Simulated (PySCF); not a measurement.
Match the calculated data to a structure.

All candidates are C6H8F4.

| technique | computed result |
| --- | --- |
| Valence photoelectron | vertical ionisation energy: 9.58 eV [ΔSCF B3LYP/def2-SVPD] |
| Rotational structure | rotational constants A, B, C: 1.711, 0.985, 0.753 GHz [PBE0-D3(BJ)/def2-SVP] |
| 13C NMR | chemical shifts (computed TMS as zero) by class: 149.0 (1 C), 136.8 (1 C), 134.6 (1 C), 81.7 (1 C), 39.2 (1 C), 28.0 (1 C) ppm [GIAO CAM-B3LYP/pcSseg-1] |
| Polarisability | 77.3 au [B3LYP/def2-SVPD] |
| UV, first state | lowest singlet excitation: 6.30 eV (197 nm, f = 0.263) [TDDFT B3LYP/def2-SVPD] |
| NMR, other nuclei | isotropic shieldings of nuclei other than C and H, by class: 257 (3 F), 428 (1 F) ppm [GIAO CAM-B3LYP/pcSseg-1] |
| Dipole | 2.38 D [B3LYP/def2-SVPD] |

Gas-phase values; electronic properties from PySCF, density fitting. Levels stand in brackets. One conformer (not necessarily the lowest) at the PBE0-D3(BJ)/def2-SVP geometry, without solvent, vibrations or thermal averaging. Each NMR value is the plain mean over a class of atoms that symmetry, rotation or inversion makes alike.

**Question.** Which candidate is it?
A. `FC(F)[C@H]1[C@H](F)CC[C@@H]1F`
B. `CC(C)(F)CC(F)=C(F)F`
C. `C/C(=C/CF)CC(F)(F)F`

**Answer.** C. It is `C/C(=C/CF)CC(F)(F)F`. Numbering: `[CH3:1]/[C:2](=[CH:3]/[CH2:4][F:5])[CH2:6][C:7]([F:8])([F:9])[F:10]`. Its formula, C6H8F4, gives 1 degree of unsaturation: 0 rings and 1 π bond in the structure found. 6 carbons fall into 6 classes; from least to most shielded: fully substituted alkene carbon [C2] (149.0 ppm), alkene CH carbon [C3] (136.8 ppm), CF3 carbon [C7] (134.6 ppm), sp3 C–F carbon [C4] (81.7 ppm), allylic carbon [C6] (39.2 ppm), allylic carbon [C1] (28.0 ppm). The other shieldings belong to: 257 ppm, fluorine of a CF3 group [F8/F9/F10]; 428 ppm, alkyl fluorine [F5]. S1 is mainly HOMO→LUMO (weight 0.88); the largest Löwdin shares of the orbital it empties are 0.34 on the alkene CH carbon, 0.30 on the fully substituted alkene carbon, 0.07 on an allylic carbon and 0.06 on the sp3 C–F carbon, of the orbital it fills 0.27 on the fully substituted alkene carbon, 0.26 on the alkene CH carbon, 0.10 on the sp3 C–F carbon and 0.06 on an allylic carbon. The optimised geometry has point group C1 and is an asymmetric top.

The others, at the same levels:
- `CC(C)(F)CC(F)=C(F)F` fails: it has 5 carbon classes against 6; its computed 13C shifts are 168.3 (1 C), 135.1 (1 C), 92.2 (1 C), 41.0 (1 C), 28.6 (2 C) ppm, rotational constant A is 2.172 GHz (against 1.711 GHz) and smallest rotational constant is 0.719 GHz (against 0.753 GHz).
- `FC(F)[C@H]1[C@H](F)CC[C@@H]1F` fails: it has 4 carbon classes against 6; its computed 13C shifts are 120.4 (1 C), 95.1 (2 C), 61.7 (1 C), 33.5 (2 C) ppm, lowest singlet excitation is 8.57 eV (145 nm, f = 0.012) (against 6.30 eV) and vertical ionisation energy is 11.22 eV (against 9.58 eV).

Each candidate is one conformer, not necessarily the lowest. The conformers computed, where there is a choice (atom-mapped SMILES and torsion angles):
- `[CH3:1]/[C:2](=[CH:3]/[CH2:4][F:5])[CH2:6][C:7]([F:8])([F:9])[F:10]`: C2–C3–C4–F5 47°, C1–C2–C6–C7 -87°, C2–C6–C7–F8 59°
- `[CH3:1][C:2]([CH3:3])([F:4])[CH2:5][C:6]([F:7])=[C:8]([F:9])[F:10]`: C1–C2–C5–C6 58°, C2–C5–C6–F7 -81°

The conformers of `FC(F)[C@H]1[C@H](F)CC[C@@H]1F` aren't listed.

Wall time of the runs with 18 atoms in the input: CAM-B3LYP/pcSseg-1 NMR shielding (3 runs), 33 s to 2.2 min each; TDDFT B3LYP/def2-SVPD (2 runs), 5.5 to 6.6 min each; PBE0-D3(BJ)/def2-SVP geometry optimisation (2 runs), 4.4 to 9.1 min each. They ran on one thread of various Arm Neoverse and Intel Xeon processors. This isn't a like-for-like benchmark. The hosts were shared with other jobs, which can slow a run.
